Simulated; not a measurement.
All-electron atom: the americium ion Am82+ in [Ne] 3s2 3p1 (the NIST ground configuration).

Calculated with a radial shooting solver on a logarithmic mesh with Libxc functionals: non-relativistic Kohn-Sham, PBE, spin-polarised, spherical densities, point nucleus; open shells are filled with parallel spins first (spin-orbit coupling, left out, can overturn this in heavy ions); relativity is left out, which matters for an element this heavy.

Energy parts (eV):
| part | energy |
|---|---|
| total | -502717.53 |
| kinetic | 502702.40 |
| electron-nucleus | -1034097.79 |
| Hartree | 33475.36 |
| exchange-correlation | -4797.50 |

Orbitals (lengths in bohr, moments of r in powers of bohr; <r^-3> diverges for s and p1/2):
orbital  occ.  eigenvalue (eV)  <r^-3>
1s up       1        -115285.7       -
1s down     1        -115280.7       -
2s up       1        -26229.75       -
2s down     1        -26225.51       -
2p up       3        -25748.79   31900
2p down     3        -25743.25   31900
3s up       1        -11119.27       -
3s down     1        -11100.00       -
3p up       1        -10939.38    8730
3p down     0        -10919.94    8730
3d up       0        -10673.20    1623
3d down     0        -10657.94    1627
4s up       0        -6105.594       -
4s down     0        -6098.668       -

The highest occupied level is 3p up at -10939.4 eV. Virial ratio -V/T = 2.00003. The electron density at the nucleus is 6.197e+05 e/bohr^3. Spin moment in Bohr magnetons: 1. Summed over all electrons, <r^2> = 0.1090 bohr^2, which gives a Langevin (diamagnetic) susceptibility term of -0.0863 x 10^-6 cm^3/mol. The density falls to 0.001 e/bohr^3 at r = 0.44 bohr.

Time and hardware: the run behind this took 0.17 s (wall time) on one thread (processor not recorded).
